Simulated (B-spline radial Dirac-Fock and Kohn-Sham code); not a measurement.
**Electron momentum distribution of Th⁵¹⁺: Compton profiles**

System: the Th⁵¹⁺ ion, [Kr] 4d3.

Model: the impulse approximation on relativistic Hartree-Fock (Dirac-Fock) wave functions, averaged over the configuration. Program: a radial atomic solver. pz is in atomic units of momentum; subshell profiles are per electron, for a selection of subshells; open shells are spread over both j values by their weights.

```
 pz   J total   J 3s1/2   J 3d5/2   J 4d5/2
  0     1.518    0.0590    0.0253    0.0518
0.5     1.514    0.0587    0.0253    0.0518
0.6     1.513    0.0586    0.0253    0.0518
0.8     1.509    0.0583    0.0253    0.0518
  1     1.503    0.0580    0.0253    0.0518
1.2     1.497    0.0575    0.0253    0.0518
1.4     1.489    0.0570    0.0253    0.0518
1.6     1.480    0.0565    0.0253    0.0518
1.8     1.469    0.0558    0.0253    0.0518
  2     1.458    0.0551    0.0253    0.0517
2.5     1.423    0.0530    0.0253    0.0517
  3     1.382    0.0506    0.0253    0.0514
  4     1.279    0.0449    0.0253    0.0503
  5     1.160    0.0387    0.0252    0.0476
  7    0.9195    0.0261    0.0249    0.0364
 10    0.6621    0.0123    0.0234    0.0156
 15    0.4218   0.00496    0.0175   0.00342
 20    0.2636   0.00466    0.0105   0.00307
 30    0.1127   0.00221   0.00270   0.00121
 40   0.05582  0.000521  0.000635  0.000304
 60   0.01863  0.000148  4.60e-05  2.18e-05
100  0.004339  8.29e-05    < 1e-6    < 1e-6
```

J(0) = 1.518. The 4p3/2 subshell gives the largest part, 18 %.

Mean momentum ⟨p⟩ by subshell (a.u.): 1s1/2 107, 2s1/2 38.0, 2p1/2 49.4, 2p3/2 40.3, 3s1/2 19.3, 3p1/2 22.9, 3p3/2 20.2, 3d3/2 24.1, 3d5/2 23.3, 4s1/2 11.6, 4p1/2 13.0, 4p3/2 12.1, 4d3/2 13.7, 4d5/2 13.4.

Values without a named source are computed, but for edge energies of neutral atoms, which are taken from tables.
